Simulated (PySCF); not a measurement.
Isomers of C6H12O, from PySCF, PBE0-D3(BJ)/def2-SVP geometry optimisation, gas phase. One conformer each, no zero-point energy, no frequencies.

Question: Which isomer lies lower at this level?
A. `[CH3:1][CH2:2][C@@H:3]([CH3:4])[C:5]([CH3:6])=[O:7]` with C1–C2–C3–C4 173°, C2–C3–C5–C6 144°: A = 3082, B = 2089, C = 1639 MHz, dipole 2.59 D
B. `[CH2:1]=[CH:2][CH2:3][CH2:4][CH2:5][CH2:6][OH:7]` with C1–C2–C3–C4 120°, C2–C3–C4–C5 -65°, C3–C4–C5–C6 -179°, C4–C5–C6–O7 -63°, C5–C6–O7–H 67° (5-hexen-1-ol): A = 5391, B = 1113, C = 1064 MHz, dipole 1.69 D

Answer: A. That is 3-methyl-2-pentanone, `CC[C@@H](C)C(C)=O`, 25.4 kcal/mol below the other.

```tsv
SMILES	mapped SMILES	E (Eh)	relative (kcal/mol)	relative (kJ/mol)	dipole (D)
CC[C@@H](C)C(C)=O	[CH3:1][CH2:2][C@@H:3]([CH3:4])[C:5]([CH3:6])=[O:7]	-310.51306	0.0	0.0	2.59
C=CCCCCO	[CH2:1]=[CH:2][CH2:3][CH2:4][CH2:5][CH2:6][OH:7]	-310.47258	25.4	106.3	1.69
```

As drawn, the lower has a C=O bond, which the higher lacks; the higher has an O–H bond and a C=C bond outside aromatic rings, which the lower lacks.

Time and hardware: of two timed runs behind this (PBE0-D3(BJ)/def2-SVP geometry optimisation; inputs of 19 atoms), the shorter took 59 s of wall time and the longer 2.8 min, on one thread of Arm Neoverse V2 or Intel Xeon at 2.5 GHz. The hosts were shared with other jobs.
